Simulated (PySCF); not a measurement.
Computed shifts of a molecule C₂H₄GeN₂, B3LYP/pcSseg-1 (PySCF), GIAO, gas phase, equivalent atoms averaged, in ppm (number of nuclei): ¹⁵N: 417.8 (1), 343.9 (1). ¹³C: 217.4 (1), 117.9 (1). ¹H: 9.75 (1), 4.66 (3). References: ¹⁵N against NH3 (σ = 265.5 ppm); ¹³C against TMS (σ = 181.3 ppm); ⁷³Ge against GeH4 (σ = 1631.8 ppm); ¹H against TMS (σ = 31.68 ppm), references at their B3LYP-D3(BJ)/def2-TZVP geometries, non-relativistic. Geometry: PBE0-D3(BJ)/def2-SVP. Other conformers were not sampled.

### Question
Which structure fits?
A) [CH]1=NC=[N][GeH2]1
B) N#C/C=[N]\[GeH3]
C) C1=[N][GeH2][N]=C1
D) N#C/N=[CH]\[GeH3]

### Answer
D, N#C/N=[CH]\[GeH3]
